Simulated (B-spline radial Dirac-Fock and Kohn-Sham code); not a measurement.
# Cross section and asymmetry of the 6p1/2 subshell of Rf⁺

System: the Rf⁺ ion, [Rn] 5f14 6d1 7s2 (predicted ground configuration). The computed 6p1/2 threshold is 64.46 eV; without correlation, outer thresholds are uncertain by 1 to 2 eV. With an open shell the threshold is an average over the terms of the final ion.

The run's input, task.json:

```json
{"items": [{
  "Z": 104,
  "q": 1,
  "cfg": [[1, 0, 2], [2, 0, 2], [2, 1, 6], [3, 0, 2], [3, 1, 6], [3, 2, 10], [4, 0, 2], [4, 1, 6], [4, 2, 10], [4, 3, 14], [5, 0, 2], [5, 1, 6], [5, 2, 10], [5, 3, 14], [6, 0, 2], [6, 1, 6], [6, 2, 1], [7, 0, 2]],
  "A": 267,
  "rrms": 5.9532,
  "do": ["binding", "quiet", "photo", "scan"],
  "hv": [21.22, 32.3, 50.9, 68.2, 100, 800, 1010.0, 2000, 2984.4, 3970.0, 4000, 30000, 39400.0, 59318.2, 79100.0, 158000.0]
}]}
```

Launch: `python xray_run.py task.json out`

Model: independent-particle photoionisation in a Dirac-Hartree-Slater potential with a Latter tail, all multipoles, thresholds from Dirac-Fock ΔSCF. Program: a radial B-spline solver. Interchannel coupling and autoionising resonances are not included, so magnitudes near threshold are approximate.

```
kinetic energy (eV)  σ (Mb)     β
                1.5    2.90  1.58
                1.9    2.87  1.61
                2.3    2.84  1.64
                2.9    2.80  1.67
                3.7    2.75  1.71
                4.6    2.68  1.74
                5.7    2.60  1.77
                7.2    2.49  1.80
                9.0    2.35  1.82
               11.2    2.19  1.85
               14.0    1.99  1.87
               17.5    1.77  1.88
               21.9    1.52  1.88
               27.4    1.27  1.88
               34.2    1.01  1.87
               42.8   0.779  1.84
               53.5   0.576  1.80
               66.9   0.413  1.73
               83.7   0.287  1.65
              104.7   0.194  1.53
              130.9   0.127  1.37
              163.6  0.0811  1.19
              204.6  0.0504  0.96
              255.8  0.0307  0.69
              319.9  0.0186  0.41
              400.0  0.0115  0.16
```

The cross section shows no minimum in this range. It is largest at the lowest energy, 2.90 Mb. β ranges from 0.16 (at 400.0 eV) to 1.88.
